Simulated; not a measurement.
Kinetic energies: the exact non-interacting value of the Kohn-Sham orbitals and orbital-free approximations, as 100 (|E| - |E exact|)/|E exact|, negative where the magnitude is too small. Species: He [He]; Cn [Rn] 5f14 6d10 7s2; Cr+ [Ar] 3d5; Bk64+ [Ar] 3d10 4s2 4p3; Rg [Rn] 5f14 6d10 7s1. Method: non-relativistic Kohn-Sham, exchange-only B88, spin-polarised, spherical densities, point nucleus; computed with a radial shooting solver on a logarithmic mesh with Libxc functionals. Every spin shell is full or empty, so the densities are truly spherical. Functionals are evaluated on that one density, not self-consistently.

functional            He       Cn      Cr+    Bk64+       Rg
exact (hartree)  2.86338  40937.9  1043.23  25586.1  40076.4
Thomas-Fermi      -11.44    -4.13    -6.71    -4.91    -4.14
von Weizsacker     0.00   -68.40   -46.58   -61.63   -68.31
TF + vW           +88.56   +27.46   +46.70   +33.46   +27.55
TF + vW/9          -0.33    -0.62    -0.78    -0.65    -0.62
TF + vW/5          +8.56    +2.19    +3.97    +2.76    +2.20
APBEK              -0.69    +0.05    +0.07    +0.10    +0.05
revAPBEK           +0.20    +0.17    +0.35    +0.25    +0.17
LKT               +58.61   +14.03   +25.84   +17.58   +14.08
PG1               +50.90   +10.90   +20.63   +13.80   +10.94
Ernzerhof          +2.86    -0.45    -0.31    -0.38    -0.45

Timing: 5 timed runs behind this took 0.07 to 0.4 s of wall time each (median 0.16 s), on one thread (processor not recorded).
